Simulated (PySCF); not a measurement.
Which level of theory gave which numbers?

Compound: C₄H₇Al.
Cartesian coordinates in Å at the PBE0-D3(BJ)/def2-SVP level; atoms count from 1:
```xyz
12
C4H7Al angstrom
Al     2.0481   -0.5818   -0.8042
C      0.4443   -0.4484    0.3001
C     -0.8994   -0.2414   -0.3559
C     -1.6288    0.3543    0.8044
C     -0.2915    0.8679    0.3816
H      3.2553   -1.5231   -0.3719
H      2.1275    0.2744   -2.1465
H      0.4229   -1.0519    1.2252
H     -1.1925   -0.3049   -1.4033
H     -2.5009    0.9804    0.5796
H     -1.7094   -0.2229    1.7380
H     -0.0031    1.8609    0.0386
```

The closed-shell ground state was solved 7 times with PySCF (density fitting, gas phase), always in the pcSseg-2 basis (285 functions), with these functionals: B97-2, BHandHLYP, BLYP, CAM-B3LYP, HF, OPBE and mPW1PW91.

```csv
row,total energy (Eh),HOMO (eV),LUMO (eV),dipole (D)
P,-398.9241,-8.16,-0.75,0.66
Q,-398.9504,-5.81,-2.12,0.76
R,-398.9845,-6.84,-1.44,0.71
S,-397.4129,-9.77,1.02,0.63
T,-399.0010,-7.12,-1.46,0.71
U,-398.9261,-5.87,-1.91,0.73
V,-398.9419,-8.44,-0.60,0.67
```

**Question.** Which functional belongs to which row?

**Answer.** P = BHandHLYP, Q = BLYP, R = B97-2, S = HF, T = mPW1PW91, U = OPBE, V = CAM-B3LYP. By rising HOMO–LUMO gap: BLYP (GGA) 3.69 eV; OPBE (GGA) 3.96 eV; B97-2 (global hybrid, 21 % exact exchange) 5.40 eV; mPW1PW91 (global hybrid, 25 % exact exchange) 5.66 eV; BHandHLYP (global hybrid, 50 % exact exchange) 7.41 eV; CAM-B3LYP (range-separated hybrid) 7.84 eV; HF (all exact exchange) 10.79 eV. Total energies of different functionals aren't bounds to one another; each is stationary for its own functional.

One conformer stands for the species.

Wall-clock times with 12 atoms in the input: HF/pcSseg-2 NMR shielding, 10 s; BHandHLYP/pcSseg-2 NMR shielding, 17 s; mPW1PW91/pcSseg-2 NMR shielding, 17 s; B97-2/pcSseg-2 NMR shielding, 17 s; CAM-B3LYP/pcSseg-2 NMR shielding, 24 s; OPBE/pcSseg-2 NMR shielding, 27 s; BLYP/pcSseg-2 NMR shielding, 27 s. They ran on one thread of AMD EPYC 9R45. The times give a sense of scale, and aren't a controlled comparison. The hosts were shared with other jobs.
